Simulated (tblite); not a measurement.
Compound: CH4B2F2S2.
SMILES with atom numbers: `[F:1][BH:2][S:3][BH:4][S:5][CH2:6][F:7]` (hydrogens: H8 on B2; H9 on B4; H10, H11 on C6)

Computed with GFN2-xTB (tblite), gas phase: L-BFGS steps from a force-field or distance-geometry start until the largest atomic force falls under 0.01 eV/Å.

The end geometry, which sets the zero of energy:
```
atom  x, y, z in Å
F1      2.4102   -0.1393    1.7560
B2      2.9792   -0.0690    0.5718
S3      2.0016   -0.0677   -0.9244
B4      0.2967   -0.1190   -0.3347
S5     -1.0191   -0.1418   -1.5209
C6     -2.4934   -0.1277   -0.4242
F7     -2.4783    0.9388    0.4138
H8      4.1445   -0.0151    0.5136
H9      0.0521   -0.1352    0.8044
H10    -3.3737   -0.0462   -1.0651
H11    -2.5144   -1.0352    0.1837
```

**Question.** These geometries come from the run, each turned onto the end geometry. Order them by energy, lowest first.
A.
```
atom  x, y, z in Å
F1      2.6306   -0.0427    1.7966
B2      3.0738   -0.0529    0.5582
S3      1.9819   -0.2275   -0.8486
B4      0.3019   -0.0817   -0.2083
S5     -0.9898   -0.3736   -1.3805
C6     -2.5855   -0.1636   -0.4713
F7     -2.4946    0.6404    0.6127
H8      4.2261    0.0093    0.3584
H9      0.0659    0.2123    0.8904
H10    -3.2866    0.2756   -1.1873
H11    -2.9184   -1.1529   -0.1464
```
B.
```
atom  x, y, z in Å
F1      2.4303    0.0955    1.7564
B2      2.9888   -0.0347    0.5723
S3      2.0006   -0.2024   -0.9070
B4      0.2942   -0.1629   -0.3214
S5     -1.0138   -0.1753   -1.5173
C6     -2.5011   -0.1325   -0.4348
F7     -2.3739    0.7753    0.5636
H8      4.1539   -0.0376    0.4941
H9      0.0393   -0.1264    0.8147
H10    -3.3479    0.1607   -1.0570
H11    -2.6651   -1.1170    0.0105
```
C.
```
atom  x, y, z in Å
F1      2.4156    0.0380    1.7545
B2      2.9868   -0.0466    0.5718
S3      2.0051   -0.1521   -0.9180
B4      0.2990   -0.1720   -0.3256
S5     -1.0141   -0.1071   -1.5141
C6     -2.5004   -0.1155   -0.4311
F7     -2.4594    0.8775    0.4907
H8      4.1526   -0.0405    0.5027
H9      0.0535   -0.2152    0.8116
H10    -3.3721    0.0441   -1.0681
H11    -2.5612   -1.0680    0.0998
```
D.
```
atom  x, y, z in Å
F1      2.4011    0.0743    1.7368
B2      2.9840   -0.0351    0.5630
S3      2.0131   -0.2104   -0.9266
B4      0.3126   -0.1424   -0.3258
S5     -1.0106   -0.2740   -1.4939
C6     -2.5119   -0.1488   -0.4280
F7     -2.3422    0.6927    0.6188
H8      4.1507   -0.0216    0.5167
H9      0.0786   -0.0002    0.8051
H10    -3.3117    0.2464   -1.0573
H11    -2.7582   -1.1383   -0.0348
```
E.
```
atom  x, y, z in Å
F1      2.4712    0.0193    1.7582
B2      3.0056   -0.0577    0.5618
S3      1.9958   -0.2712   -0.8875
B4      0.3030   -0.1148   -0.2732
S5     -0.9972   -0.2862   -1.4608
C6     -2.5349   -0.1570   -0.4526
F7     -2.3936    0.6607    0.6174
H8      4.1604    0.0242    0.4457
H9      0.1093    0.1181    0.8518
H10    -3.3146    0.2631   -1.0919
H11    -2.7995   -1.1559   -0.0948
```

**Answer.** C (0.004 eV), B (0.008 eV), D (0.015 eV), E (0.029 eV), A (0.053 eV).

In the order of the answer:

```tsv
step	E above end (eV)	largest force (eV/Å)	rms force component (eV/Å)	rms distance from end (Å)	rms bond change (Å)	bond most changed (Å)
79	0.004	0.06	0.021	0.085	0.001	S5–C6 +0.001
62	0.008	0.07	0.022	0.149	0.001	S5–C6 +0.003
49	0.015	0.05	0.017	0.199	0.003	S5–C6 +0.008
38	0.029	0.16	0.058	0.230	0.004	B2–S3 -0.008
32	0.053	0.13	0.062	0.287	0.004	S5–C6 +0.011
```

What follows is the cost of the whole relaxation. The run took 0.56 s wall on an Arm Neoverse V1 with one thread, shared host.
